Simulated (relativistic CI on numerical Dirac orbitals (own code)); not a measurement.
Electric-dipole lines of Mt⁶⁺

Method of calculation: Dirac-Coulomb-Breit CI, separate exchange-only KLI orbitals for each configuration, a model potential for QED, unscaled Slater integrals (own radial code, finite nucleus).

Configuration list (outside the closed core [Xe] 4f14 5d10 6s2): 5f14 6p6 6d3, 5f14 6p6 6d2 7s, 5f14 6p6 6d2 6f, 5f14 6p6 6d2 7p, 5f14 6p6 6d 7s 7p, 5f14 6p5 6d4, 5f14 6p6 6d2 6g, 5f14 6p6 6d2 7d, 5f14 6p6 6d2 8s, 5f14 6p6 6d2 8p, 5f14 6p6 6d 6f 7s, 5f14 6p6 6d2 7f, 5f14 6p6 6d2 5g, 5f14 6p6 6d2 9s, 5f13 6p6 6d4, 5f14 6p6 6d2 9p, 5f14 6p5 6d3 6f, 5f13 6p6 6d3 7s, 5f13 6p6 6d3 5g, 5f14 6p5 6d3 7s, 5f14 6p6 6d 5g 6f, 5f14 6p6 6d 6f 6g, 5f14 6p6 6d 7s2, 5f14 6p6 6f 7s2, 5f14 6p6 7s2 7p, 5f14 6p6 6g 7s2, 5f14 6p6 7s2 7d, 5f14 6p6 6d 6f2, 5f14 6p6 6f2 7s, 5f14 6p6 6f3, 5f14 6p6 6f2 7p, 5f14 6p6 6f2 6g, 5f14 6p6 6f2 7d, 5f14 6p6 6d 7p2, 5f14 6p6 7s 7p2, 5f14 6p6 6f 7p2, 5f14 6p6 7p3, 5f14 6p6 6g 7p2, 5f14 6p6 7p2 7d, 5f14 6p6 6d 5g2, 5f14 6p6 5g2 7s, 5f14 6p6 5g2 6f, 5f14 6p6 5g2 7p, 5f14 6p6 5g2 6g, 5f14 6p6 5g2 7d, 5f14 6p6 6d 6g2, 5f14 6p6 6g2 7s, 5f14 6p6 6f 6g2, 5f14 6p6 6g2 7p, 5f14 6p6 6g3, 5f14 6p6 6g2 7d, 5f14 6p6 6d 5g 7s, 5f14 6p6 5g 7s2, 5f14 6p6 5g 6f 7s, 5f14 6p6 5g 7s 7p, 5f14 6p6 5g 6g 7s, 5f14 6p6 5g 7s 7d, 5f14 6p6 6d 6f 7p, 5f14 6p6 6f 7s 7p, 5f14 6p6 6f 6g 7p, 5f14 6p6 6f 7p 7d, 5f14 6p6 6d 6g 7s, 5f14 6p6 6f 6g 7s, 5f14 6p6 6g 7s 7p, 5f14 6p6 6g 7s 7d. Double excitations out of closed p, d and f shells are left out; levels of such configurations are missing from the list, as are those of other unlisted configurations, and high levels can miss mixing partners. These lack a partner that the ground configuration has and come out too high: 5f14 6p6 6d2 8s, 5f14 6p6 6d2 8p, 5f14 6p6 6d2 7f, 5f14 6p6 6d2 5g, 5f14 6p6 6d2 9s.

| λ vac (nm) | Lower | Upper | A (s⁻¹) | gf | Branching (%) |
| --- | --- | --- | --- | --- | --- |
| 25.572 | 5f14 6p6 6d3 4F_3/2 [1] | 5f14 6p5 6d4 4G°_5/2 [323] | 1.73e+10 | 1.02e+00 | 61.4 |
| 31.564 | 5f14 6p6 6d3 2G_9/2 [5] | 5f14 6p6 6d2 6f 2H°_11/2 [169] | 2.23e+10 | 4.00e+00 | 65.9 |
| 31.733 | 5f14 6p6 6d3 2H_11/2 [12] | 5f14 6p6 6d2 6f 2I°_13/2 [250] | 4.35e+10 | 9.19e+00 | 100.0 |
| 32.309 | 5f14 6p6 6d3 4F_9/2 [9] | 5f14 6p6 6d2 6f 4G°_11/2 [201] | 2.94e+10 | 5.52e+00 | 78.6 |
| 32.342 | 5f14 6p6 6d3 2G_9/2 [5] | 5f14 6p6 6d2 6f 2H°_11/2 [151] | 9.29e+09 | 1.75e+00 | 45.0 |
| 32.491 | 5f14 6p6 6d3 2F_7/2 [15] | 5f14 6p6 6d2 6f 2G°_9/2 [252] | 2.51e+10 | 3.97e+00 | 83.5 |
| 32.543 | 5f14 6p6 6d3 2G_9/2 [5] | 5f14 6p6 6d2 6f 2G°_9/2 [147] | 1.15e+10 | 1.83e+00 | 66.2 |
| 32.568 | 5f14 6p6 6d3 2G_7/2 [7] | 5f14 6p6 6d2 6f 2H°_9/2 [183] | 1.95e+10 | 3.09e+00 | 84.4 |
| 32.593 | 5f14 6p6 6d2 7s 4F_9/2 [26] | 5f14 6p6 6d 6f 7s 4G°_11/2 [373] | 2.52e+10 | 4.81e+00 | 79.3 |
| 32.687 | 5f14 6p6 6d3 2G_9/2 [17] | 5f14 6p6 6d2 6f 2H°_11/2 [263] | 4.37e+10 | 8.41e+00 | 83.9 |
| 32.770 | 5f14 6p6 6d3 4F_3/2 [1] | 5f14 6p6 6d2 6f 2F°_5/2 [101] | 1.60e+10 | 1.55e+00 | 65.0 |
| 32.942 | 5f14 6p6 6d3 4F_7/2 [4] | 5f14 6p6 6d2 6f 4G°_9/2 [129] | 1.44e+10 | 2.34e+00 | 59.8 |
| 32.978 | 5f14 6p6 6d3 2G_7/2 [7] | 5f14 6p6 6d2 6f 2H°_9/2 [176] | 1.07e+10 | 1.75e+00 | 35.2 |
| 34.706 | 5f14 6p6 6d3 2G_9/2 [17] | 5f14 6p6 6d2 6f 2G°_9/2 [213] | 1.89e+10 | 3.41e+00 | 65.5 |
| 34.811 | 5f14 6p6 6d3 4F_5/2 [2] | 5f14 6p6 6d2 6f 2G°_7/2 [98] | 1.03e+10 | 1.50e+00 | 67.8 |
| 35.562 | 5f14 6p6 6d3 4F_7/2 [4] | 5f14 6p6 6d2 6f 4H°_9/2 [102] | 6.87e+09 | 1.30e+00 | 74.0 |
| 50.355 | 5f14 6p6 6d3 4F_9/2 [9] | 5f14 6p6 6d2 7p 4D°_7/2 [67] | 8.44e+09 | 2.57e+00 | 54.6 |
| 51.149 | 5f14 6p6 6d3 2H_11/2 [12] | 5f14 6p6 6d2 7p 2G°_9/2 [74] | 1.09e+10 | 4.27e+00 | 58.0 |
| 52.090 | 5f14 6p6 6d3 4F_7/2 [4] | 5f14 6p6 6d2 7p 2F°_5/2 [54] | 5.39e+09 | 1.31e+00 | 39.6 |
| 52.198 | 5f14 6p6 6d3 2G_9/2 [5] | 5f14 6p6 6d2 7p 2G°_7/2 [56] | 7.37e+09 | 2.41e+00 | 49.3 |
| 57.976 | 5f14 6p6 6d2 7p 4G°_5/2 [35] | 5f14 6p6 6d2 7d 4H_7/2 [112] | 1.23e+10 | 4.97e+00 | 92.6 |
| 59.273 | 5f14 6p6 6d2 7p 2G°_9/2 [45] | 5f14 6p6 6d2 7d 2H_11/2 [193] | 9.73e+09 | 6.15e+00 | 84.4 |
| 63.467 | 5f14 6p6 6d3 2G_9/2 [5] | 5f14 6p6 6d2 7p 2G°_9/2 [45] | 2.76e+09 | 1.66e+00 | 61.4 |
| 64.286 | 5f14 6p6 6d3 4F_3/2 [1] | 5f14 6p6 6d2 7p 2D°_3/2 [37] | 4.87e+09 | 1.21e+00 | 79.6 |
| 68.303 | 5f14 6p6 6d2 7s 4F_7/2 [22] | 5f14 6p6 6d2 7p 4G°_9/2 [63] | 5.86e+09 | 4.10e+00 | 53.7 |
| 68.416 | 5f14 6p6 6d2 7s 4F_9/2 [26] | 5f14 6p6 6d2 7p 4G°_11/2 [70] | 6.34e+09 | 5.34e+00 | 74.1 |
| 68.558 | 5f14 6p6 6d2 7s 2G_9/2 [31] | 5f14 6p6 6d2 7p 2H°_11/2 [83] | 6.34e+09 | 5.36e+00 | 65.0 |
| 88.341 | 5f14 6p6 6d2 7p 4G°_11/2 [70] | 5f14 6p6 6d2 7d 4H_13/2 [228] | 6.85e+09 | 1.12e+01 | 98.3 |
| 88.560 | 5f14 6p6 6d2 7p 2H°_11/2 [83] | 5f14 6p6 6d2 7d 2I_13/2 [285] | 6.68e+09 | 1.10e+01 | 98.1 |
| 89.113 | 5f14 6p6 6d2 7p 4G°_9/2 [63] | 5f14 6p6 6d2 7d 4H_11/2 [184] | 6.48e+09 | 9.25e+00 | 89.5 |

Terms are leading LS components. Brackets give the number of a level in order of energy, since labels repeat. The list gives strong lines, with weight on those to low levels, without lines whose two gauges differ by over a factor of 2.5, among the lowest 400 of 9297 levels, so that lines to higher ones, which can be the strongest, are missing. Levels whose partners in the same complex of configurations lie outside the list can be far off, and so can their lines. Rates are taken at the computed energies, electric ones in the length gauge.

At this charge configurations can still be misplaced by up to about 7 % of their energy. Terms inside the open d or f shell come out 10 to 20 % too wide with unscaled integrals. Levels and lines within the n = 5 or 6 shells can be off by up to 10 % or somewhat more, and those that change n by about 2 %, since core polarisation is missing.

LS names give the leading component of a level, which can be under half, so a name can repeat, a term be missing and a line seem to break the LS rules.

The run behind this needed 32 s (wall time) on one thread of Arm Neoverse N1. The host was shared, so the time is rough.
